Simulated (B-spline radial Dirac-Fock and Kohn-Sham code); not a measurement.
**Magnetic form factor of the 4f shell of Md⁴⁴⁺**

System: mendelevium as Md⁴⁴⁺, configuration [Kr] 4d10 4f11.

Input of the calculation (task.json; shells as n, l, electrons):

```json
{"items": [{
  "Z": 101,
  "q": 44,
  "cfg": [[1, 0, 2], [2, 0, 2], [2, 1, 6], [3, 0, 2], [3, 1, 6], [3, 2, 10], [4, 0, 2], [4, 1, 6], [4, 2, 10], [4, 3, 11]],
  "A": 258,
  "rrms": 5.8921,
  "do": ["scatter"],
  "s": [0.0, 0.03, 0.04, 0.06, 0.07, 0.09, 0.11, 0.15, 0.19, 0.24, 0.3, 0.38, 0.49, 0.62, 0.8, 1.02, 1.29, 1.65, 2.1, 2.68, 3.42, 4.36, 5.56],
  "pz": [0, 0.1, 0.2, 0.3, 0.4, 0.5, 0.6, 0.8, 1.0, 1.2, 1.4, 1.6, 1.8, 2.0, 2.5, 3.0, 4.0, 5.0, 7.0, 10.0, 15.0, 20.0, 30.0, 40.0, 60.0, 100.0],
  "hv_scatter": [5000, 8047.8, 10000, 20000, 50000, 100000, 200000, 1000000]
}]}
```

Launch: `python xray_run.py task.json out`

Level of theory: relativistic Hartree-Fock (Dirac-Fock) wave functions, averaged over the configuration; a radial finite-basis atomic code. ⟨j_K⟩ is the integral of the 4f radial density with the spherical Bessel function j_K(4πsr), s = sin θ/λ.

Hund's rules give S = 3/2, L = 6, J = 15/2 for 4f11, so g = 1.200, and the dipole approximation is F = ⟨j0⟩ + C₂⟨j2⟩ with C₂ = (2 − g)/g = 0.667.

```csv
s (Å⁻¹),⟨j0⟩,⟨j2⟩,⟨j4⟩,⟨j6⟩,F (dipole)
0,1.0000,0.0000,0.0000,0.0000,1.0000
0.03,0.9994,0.0002,0.0000,0.0000,0.9996
0.04,0.9990,0.0004,0.0000,0.0000,0.9992
0.06,0.9976,0.0009,0.0000,0.0000,0.9983
0.07,0.9968,0.0013,0.0000,0.0000,0.9977
0.09,0.9947,0.0021,0.0000,0.0000,0.9961
0.11,0.9921,0.0031,0.0000,0.0000,0.9942
0.15,0.9854,0.0058,0.0000,0.0000,0.9893
0.19,0.9767,0.0093,0.0000,0.0000,0.9828
0.24,0.9630,0.0147,0.0001,0.0000,0.9728
0.3,0.9428,0.0226,0.0002,0.0000,0.9578
0.38,0.9097,0.0354,0.0005,0.0000,0.9333
0.49,0.8543,0.0564,0.0014,0.0000,0.8919
0.62,0.7767,0.0847,0.0033,0.0001,0.8332
0.8,0.6554,0.1261,0.0083,0.0003,0.7395
1.02,0.5000,0.1727,0.0186,0.0013,0.6152
1.29,0.3228,0.2133,0.0374,0.0040,0.4649
```

Radial moments of the shell: ⟨r²⟩ = 0.08876, ⟨r⁴⟩ = 0.01271, ⟨r⁶⟩ = 0.002692 in powers of bohr.
